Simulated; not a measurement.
Reactions of `C[S][Ga]([CH3])[F]`.

Program: an electronic-structure code. Geometries: PBE0-D4/def2-TZVP. ΔE: electronic, gas phase. CBS: MP2 limit from def2 TZ/QZ plus the TZ coupled-cluster correction, frozen cores. This one scheme is used for every species. Triplets are unrestricted, without spin–orbit coupling. For Ga, Se outer-core shells are correlated without core-valence functions, which leaves a few kJ/mol of doubt a bond. Scalar relativity is left out up to krypton. One conformer a species, not always the lowest.

Order these by ΔE at CCSD(T)/CBS, lowest first. (Best estimate.)
A. `C[S][Ga]([CH3])[F]` + H₂Se → `[CH3][Ga]([F])[SeH]` + CH₃SH
B. `C[S][Ga]([CH3])[F]` → `[CH3][Ga]([SH])[CH2]F`
C. `C[S][Ga]([CH3])[F]` + CH₃OH → `C[O][Ga]([CH3])[F]` + CH₃SH
D. `C[S][Ga]([CH3])[F]` + H₂S → `[CH3][Ga]([F])[SH]` + CH₃SH
E. `C[S][Ga]([CH3])[F]` → `[CH2]` (triplet) + `[CH3][Ga]([F])[SH]`

A (-21.5 kJ/mol), D (-6.2 kJ/mol), C (+32.3 kJ/mol), B (+154.4 kJ/mol), E (+415.4 kJ/mol).

Largest T1 diagnostic: 0.014, for `C[O][Ga]([CH3])[F]`.

Wall times of runs on species here: PBE0-D4/def2-TZVP vibrational analysis (9 runs), 1.9 to 93 s each. They ran on 2 to 4 threads of various AMD EPYC and Intel Xeon processors (where recorded), plus one NVIDIA H100 GPU for 2 of the runs. Some shared hosts and GPUs; development build.
